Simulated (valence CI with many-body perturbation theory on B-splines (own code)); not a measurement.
# From CI to CI+MBPT in Hs⁴²⁺

Calculated by valence CI with perturbative core correlation (CI+MBPT): six valence electrons over a frozen Dirac-Fock core [Kr] 4d10 4f14, a basis of 9 s, 9 p, 8 d, 6 f, 3 g, 1 h functions for each j, with the one-electron correlation potential Σ1 (screened to all orders), the two-electron term Σ2, the three-electron term Σ3, Breit, model QED; selected single and double excitations, second order for the rest, scaled by the run's own slope (own B-spline code, finite nucleus).

The last digits are not significant, and no measured levels were compared; by estimate large intervals hold to a few tenths of a per cent, small ones and those within an open d or f shell to about a per cent. The list stops below the first excitations out of the core. The start configuration was taken from a lighter ion of the sequence.

Each rung adds one term. CI alone is the Dirac-Coulomb CI over the frozen core; QED comes last and gives the full result, which names the levels. Energies are above (5s^2 5p1/2^2 5p3/2^2) J=2 on the same rung, in cm⁻¹.

Levels are named by their leading jj configuration (3d3/2^4 stands for four electrons in 3d with j = 3/2), which in mixed levels can hold well under half, so a name can repeat and another be missing.

| Level | CI alone | + Σ1 | + Σ2 | + Σ3 | + Breit | Full |
| --- | --- | --- | --- | --- | --- | --- |
| (5s^2 5p1/2^2 5p3/2^2) J=0 | 61008 | 61038 | 59144 | 58858 | 59215 | 59218 |
| (5s^2 5p1/2^2 5p3/2 5d3/2) J=2 | 1250130 | 1251670 | 1252250 | 1252500 | 1250850 | 1247370 |
| (5s^2 5p1/2^2 5p3/2 5d3/2) J=0 | 1268040 | 1269590 | 1269470 | 1269720 | 1268400 | 1264930 |
| (5s^2 5p1/2^2 5p3/2 5d3/2) J=1 | 1276340 | 1277910 | 1276940 | 1277180 | 1275570 | 1272070 |
| (5s^2 5p1/2^2 5p3/2 5d3/2) J=3 | 1277680 | 1279250 | 1279500 | 1279600 | 1277740 | 1274270 |
| (5s^2 5p1/2^2 5p3/2 5d5/2) J=4 | 1543140 | 1546270 | 1547380 | 1547680 | 1542040 | 1539160 |
| (5s^2 5p1/2^2 5p3/2 5d5/2) J=2 | 1575980 | 1579170 | 1577000 | 1577400 | 1571700 | 1568780 |
| (5s^2 5p1/2^2 5p3/2 5d5/2) J=3 | 1649010 | 1652220 | 1643510 | 1643730 | 1638030 | 1635140 |
| (5s^2 5p1/2 5p3/2^3) J=1 | 1649030 | 1657300 | 1664960 | 1665370 | 1647950 | 1648100 |
| (5s^2 5p1/2^2 5p3/2 5d5/2) J=1 | 1671370 | 1674590 | 1668000 | 1667910 | 1662480 | 1659600 |
| (5s^2 5p1/2 5p3/2^3) J=2 | 1677280 | 1685540 | 1692620 | 1692830 | 1675100 | 1675240 |
| (5s 5p1/2^2 5p3/2^3) J=2 | 2507890 | 2515650 | 2521050 | 2521650 | 2513600 | 2502220 |
| (5s^2 5p1/2^2 5d3/2^2) J=2 | 2521840 | 2524930 | 2525520 | 2525930 | 2522420 | 2515440 |
| (5s^2 5p1/2^2 5d3/2^2) J=0 | 2581830 | 2584960 | 2583440 | 2583550 | 2580460 | 2573490 |
| (5s 5p1/2^2 5p3/2^3) J=1 | 2595730 | 2603630 | 2602870 | 2603140 | 2594860 | 2583770 |

(1) How does the ionisation energy move along the ladder, and which term matters most?

## Answers

(1) CI alone 1665.6, + Σ1 1668.0, + Σ2 1669.3, + Σ3 1668.9, + Breit 1667.5, + QED 1667.2 eV. The largest step is Σ1, 2.3 eV.

Timing: the calculation behind this took 7.2 min of wall time on one thread of Intel Xeon at 2.3 GHz. The host was shared, so the time is rough.
